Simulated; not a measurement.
Program: an electronic-structure code. Geometries: PBE0-D4/def2-TZVP. ΔE: electronic, gas phase. CCSD(T)/CBS is the MP2 limit (def2-TZVPP, def2-QZVPP) plus CCSD(T) − MP2 in def2-TZVPP, frozen cores. This one scheme is used for every species. Functionals use def2-TZVPP. B3LYP here is the variant with VWN-RPA as its local correlation; programs differ in this. HSE06 is defined as in plane-wave codes. One conformer a species, not always the lowest.

Consider the substitution at a C–Al bond: `C=C[CH2][AlH][Cl]` + silanol → `C=CCO[SiH3]` + `[AlH2][Cl]`.

`C=C[CH2][AlH][Cl]`:

```xyz
11

C     1.272    0.648    0.165
C     0.092    0.519    0.819
C    -0.741   -0.687    0.825
Al   -0.721   -0.267   -1.115
Cl    0.315   -1.656   -2.326
H     1.749    1.614    0.069
H     1.825   -0.215   -0.194
H    -0.382    1.437    1.164
H    -1.632   -0.630    1.440
H    -0.198   -1.624    0.949
H    -1.580    0.860   -1.795
```

`O[SiH3]`:

```xyz
6

O     0.064   -0.285   -1.248
Si   -0.047    0.241    0.310
H     0.235   -1.215   -1.395
H    -1.156   -0.433    1.040
H    -0.309    1.696    0.229
H     1.213   -0.005    1.064
```

`C=CCO[SiH3]`:

Cartesian coordinates in Å:
```
C -0.251 2.567 -0.170
C -0.631 1.402 0.330
C 0.227 0.184 0.349
O -0.487 -0.908 -0.199
Si 0.172 -2.406 -0.338
H -0.896 3.437 -0.139
H 0.725 2.695 -0.629
H -1.616 1.286 0.773
H 0.513 -0.048 1.386
H 1.151 0.368 -0.215
H 0.577 -2.933 0.996
H 1.384 -2.373 -1.205
H -0.869 -3.270 -0.939
```

`[AlH2][Cl]`:

```xyz
4

Al   -0.065    0.146    0.020
Cl    0.779   -1.757   -0.238
H     0.889    1.390   -0.130
H    -1.603    0.221    0.348
```

```csv
level,ΔE (kcal/mol),difference from CCSD(T)/CBS
revPBE-D4,23.9,0.9
B3LYP-D4,20.7,-2.3
HSE06-D4,25.1,2.1
ωB97X-V,21.4,-1.6
BLYP,18.9,-4.1
B3LYP,19.6,-3.4
r2SCANh,25.9,2.9
r2SCAN0,25.7,2.7
HSE06,24.6,1.6
CAM-B3LYP,19.2,-3.8
MP2/def2-SVP,19.8,-3.2
CCSD/def2-SVP,15.5,-7.5
MP2/def2-TZVPP,25.4,2.4
CCSD/def2-TZVPP,20.9,-2.1
HF/def2-QZVPP,14.0,-9.0
MP2/CBS(def2),26.3,3.3
CCSD(T)/CBS,23.0,0
```

Largest T1 diagnostic among the species: 0.011.

The D4 term adds +1.1 kcal/mol with B3LYP and +0.5 kcal/mol with PBE0; it sums over pairs of atoms, weighted by their polarisabilities, and B3LYP, whose exchange is more repulsive, gets the larger term. At CCSD(T), def2-SVP lies −6.8 kcal/mol from the extrapolated value and def2-TZVPP −0.9 kcal/mol.

CCSD(T)/CBS has its own doubt, a few kJ/mol and more with outer-core shells, so smaller differences from it don't rank the levels.

Wall times of runs on species here (4 to 13 atoms): revPBE-D4/def2-TZVPP single point (4 runs), 0.4 to 2.2 s each; PBE0-D4/def2-TZVPP single point (4 runs), 0.5 to 3.2 s each; B3LYP-D4/def2-TZVPP single point (4 runs), 0.65 to 5.5 s each; wB97X-V/def2-TZVPP single point (4 runs), 1.4 to 9.5 s each; MP2/def2-QZVPP single point (3 runs), 4.3 to 29 s each; PBE0-D4/def2-TZVP vibrational analysis (4 runs), 2.9 s to 3.1 min each. They ran on 2 to 4 threads of AMD EPYC 7B13 or Arm Neoverse V1 (where recorded). Some hosts were shared with other jobs. The program was a development build.
